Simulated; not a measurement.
`O[SiH2][SiH](O)[SiH3]` + `ClC(Br)Br` → `O[SiH2][SiH](O)Cl` + `[SiH3]C(Br)Br`  (formal exchange of groups at the Si–Si bond)

Calculated with an electronic-structure code (gas phase, PBE0-D4/def2-TZVP geometries, no zero-point term in ΔE). CBS: MP2 limit from def2 TZ/QZ plus the TZ coupled-cluster correction, frozen cores. DFT in def2-TZVPP. For Br outer-core shells are correlated without core-valence functions, which leaves a few kJ/mol of doubt a bond. Scalar relativity is left out up to krypton. Each species was taken in one conformer, which may not be the lowest.

`O[SiH2][SiH](O)[SiH3]`:

```xyz
13

O    -0.086    2.213   -1.432
Si   -0.871    0.758   -1.238
Si   -0.049    0.151    0.881
O     1.294    1.100    1.099
Si    0.541   -2.109    1.022
H    -0.184    2.680   -2.263
H    -2.351    0.925   -1.311
H    -0.492   -0.188   -2.329
H    -1.085    0.438    1.919
H     1.324    1.870    0.524
H     1.124   -2.448    2.348
H     1.522   -2.461   -0.040
H    -0.687   -2.928    0.821
```

`ClC(Br)Br`:

Cartesian coordinates in Å:
```
Cl -0.851 -0.051 1.535
C 0.098 -0.034 0.067
Br -0.539 -1.334 -1.206
Br 0.175 1.730 -0.708
H 1.116 -0.311 0.313
```

`O[SiH2][SiH](O)Cl`:

```xyz
10

O    -1.390   -1.370   -0.876
Si    0.118   -0.771   -1.177
Si    0.653    0.632    0.629
O    -0.846    1.117    1.115
Cl    1.595   -0.396    2.152
H    -1.956   -0.814   -0.336
H     0.161    0.018   -2.441
H     1.055   -1.913   -1.303
H     1.532    1.801    0.362
H    -0.922    1.697    1.875
```

`[SiH3]C(Br)Br`:

```xyz
8

Si    0.451   -0.096    0.878
C    -0.502    0.218   -0.725
Br   -1.513   -1.367   -1.192
Br    0.742    0.732   -2.119
H     1.179    1.145    1.241
H    -0.524   -0.447    1.941
H     1.394   -1.211    0.636
H    -1.226    1.026   -0.661
```

| species | ωB97M-V energy (Eh) |
| --- | --- |
| `O[SiH2][SiH](O)[SiH3]` | -1023.78647 |
| `ClC(Br)Br` | -5646.90951 |
| `O[SiH2][SiH](O)Cl` | -1192.77502 |
| `[SiH3]C(Br)Br` | -5477.99596 |

Question: Work out ΔE.

Answer: ΔE = (-1192.77502) + (-5477.99596) − (-1023.78647) − (-5646.90951) = -0.07500 Eh = -47.1 kcal/mol. CCSD(T)/CBS gives -46.5 kcal/mol.

Largest T1 diagnostic among the species: 0.013.

From PBE to PBE0 (25 % exact exchange), in def2-TZVPP and without D4, ΔE moves by −2.9 kcal/mol. In def2-TZVPP, CCSD(T) changes the Hartree–Fock value by +5.1 kcal/mol (the triples alone add +0.8 kcal/mol) and MP2 changes it by +2.8 kcal/mol.

Wall times of runs on species here (5 to 13 atoms): PBE0-D4/def2-TZVPP single point (4 runs), 2.6 to 5.5 s each; B97M-V/def2-TZVPP single point, 8.5 s; wB97M-V/def2-TZVPP single point (4 runs), 9.5 to 19 s each; PBE0-D4/def2-TZVP vibrational analysis, 47 s; PBE0-D4/def2-TZVP relaxation (4 runs), 20 s to 2.3 min each; CCSD(T)/def2-TZVPP single point (4 runs), 25 s to 5.7 min each. They ran on 4 threads of Arm Neoverse V1 or Arm Neoverse V2. The hosts were shared with other jobs. The program was a development build.
